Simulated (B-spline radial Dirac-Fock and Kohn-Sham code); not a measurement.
**Po⁸¹⁺: scattering cross sections and density moments**

System: Po⁸¹⁺, configuration 1s2 2s1.

These are calculated numbers from a radial atomic solver; the model is Dirac-Fock densities.

```
Sum of ⟨r⟩                          : 0.09287 bohr
Sum of ⟨r²⟩                         : 0.005253 bohr²
Sum of ⟨1/r⟩                        : 238.38 per bohr
Langevin diamagnetic susceptibility : -0.00416 × 10⁻⁶ cm³/mol
Lamb shielding (α²/3)Σ⟨1/r⟩         : 4231 ppm
```

Coherent scattering is the Thomson cross section weighted by f₀², without anomalous dispersion; incoherent scattering is Klein-Nishina weighted by S. The Lamb formula is the non-relativistic shielding expression. Electron correlation is left out. A dash stands where the photon energy is too low for the approximation behind that column; near and below the binding energies the other columns are rough too.

```
hν (keV)  coherent (b)  incoherent (b)  incoherent per electron (b)
       1         5.987               –                            –
       2         5.985               –                            –
 17.4793         5.838               –                            –
      30         5.573               –                            –
      50         4.986               –                            –
     200         2.026          0.6162                        0.205
     500        0.6266          0.6689                        0.223
    1000        0.1934          0.5657                        0.189
```

Incoherent scattering overtakes coherent scattering between 200 and 500 keV.
